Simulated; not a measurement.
CClNSi, SMILES `N#C[Si]Cl` (charge 0, multiplicity 1).

Z-matrix (Å, degrees):
```
C
N 1 1.1558
Si 1 1.8877 2 171.21
Cl 3 2.0633 1 96.75 2 179.94
```
Charge 0, multiplicity 1.

Frozen-core energies in 6-31g from the program at a geometry from PBE0-D3(BJ)/def2-TZVP; the HF reference has <S^2> = 0.00 and the T1 diagnostic is 0.016.

```
level    energy (Ha)
-------  -----------
HF        -840.61594
MP2       -840.90275
CCSD      -840.91433
CCSD(T)   -840.92524
```

Q: Estimate the energies of CCSDT and CCSDT(Q), and give each level's difference from CCSDT(Q).

A: 
| level | energy (Ha) | difference from CCSDT(Q) (mHa) |
|---|---|---|
| MP2 | -840.90275 | 24.66 |
| CCSD | -840.91433 | 13.09 |
| CCSD(T) | -840.92524 | 2.18 |
| CCSDT | -840.92563 | 1.78 |
| CCSDT(Q) | -840.92742 | 0.00 |
